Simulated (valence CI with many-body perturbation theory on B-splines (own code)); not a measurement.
The numbers below are computed, except where a source is named.
**Rn47+: what each term of the Hamiltonian does**

Level of theory: configuration interaction combined with many-body perturbation theory (CI+MBPT): three valence electrons over a frozen Dirac-Fock core [Kr], radial functions for each j: 9 s, 9 p, 10 d, 8 f, 5 g, 3 h, 1 i, with the one-electron correlation potential Σ1, the two-electron term Σ2, the three-electron term Σ3, Breit, model QED; selected CI, second order for the rest (own B-spline code, finite nucleus).

No measured spectrum was set against this ion. As an estimate, large intervals hold to a few tenths of a per cent, small ones and those within an open d or f shell to about a per cent. Only levels of the ground parity were solved; by the run's estimate the other parity begins above the list, which can be wrong where configurations are misplaced.

Each rung adds one term. CI alone is the Dirac-Coulomb CI over the frozen core; QED comes last and gives the full result, which names the levels. Energies are above (4d3/2^3) J=3/2 on the same rung, in cm⁻¹.

Levels are named by their leading jj configuration (3d3/2^4 stands for four electrons in 3d with j = 3/2), which in mixed levels can hold well under half, so a name can repeat and another be missing. Letters in brackets count levels of one name in rising energy.

```tsv
Level	CI alone
(4d3/2^2 4d5/2) J=5/2 [a]	303173
(4d3/2^2 4d5/2) J=3/2	325255
(4d3/2^2 4d5/2) J=7/2	348266
(4d3/2^2 4d5/2) J=9/2	349680
(4d3/2^2 4d5/2) J=1/2	347504
(4d3/2^2 4d5/2) J=5/2 [b]	439442
(4d3/2 4d5/2^2) J=7/2 [a]	641741
(4d3/2 4d5/2^2) J=9/2	664221
(4d3/2 4d5/2^2) J=3/2 [a]	677003
(4d3/2 4d5/2^2) J=1/2	689267
(4d3/2 4d5/2^2) J=5/2 [a]	694652
(4d3/2 4d5/2^2) J=11/2	705085
(4d3/2 4d5/2^2) J=5/2 [b]	732929
(4d3/2 4d5/2^2) J=7/2 [b]	735931
(4d3/2 4d5/2^2) J=3/2 [b]	808462
(4d5/2^3) J=9/2	1000180
```

Problem. What do these energies become with core correlation, Breit and QED?

Solution. (4d3/2^2 4d5/2) J=5/2 [a] 299634 (-3539); (4d3/2^2 4d5/2) J=3/2 321609 (-3646); (4d3/2^2 4d5/2) J=7/2 340985 (-7281); (4d3/2^2 4d5/2) J=9/2 341127 (-8553); (4d3/2^2 4d5/2) J=1/2 343056 (-4448); (4d3/2^2 4d5/2) J=5/2 [b] 432591 (-6851); (4d3/2 4d5/2^2) J=7/2 [a] 633972 (-7768); (4d3/2 4d5/2^2) J=9/2 654098 (-10122); (4d3/2 4d5/2^2) J=3/2 [a] 670244 (-6759); (4d3/2 4d5/2^2) J=1/2 682109 (-7158); (4d3/2 4d5/2^2) J=5/2 [a] 684960 (-9692); (4d3/2 4d5/2^2) J=11/2 691328 (-13756); (4d3/2 4d5/2^2) J=5/2 [b] 721925 (-11004); (4d3/2 4d5/2^2) J=7/2 [b] 723442 (-12489); (4d3/2 4d5/2^2) J=3/2 [b] 800471 (-7991); (4d5/2^3) J=9/2 987663 (-12512).

Problem. How does the ionisation energy move along the ladder, and which term matters most?

Solution. CI alone 2533.2, + Σ1 2536.2, + Σ2 2538.0, + Σ3 2538.0, + Breit 2536.0, + QED 2536.1 eV. The largest step is Σ1, 3.0 eV. NIST lists 2535 ± 4 eV (theoretical).

Timing: the run behind this took 66 s (wall time) on one thread of Arm Neoverse V1. The host was shared, so the time is rough.
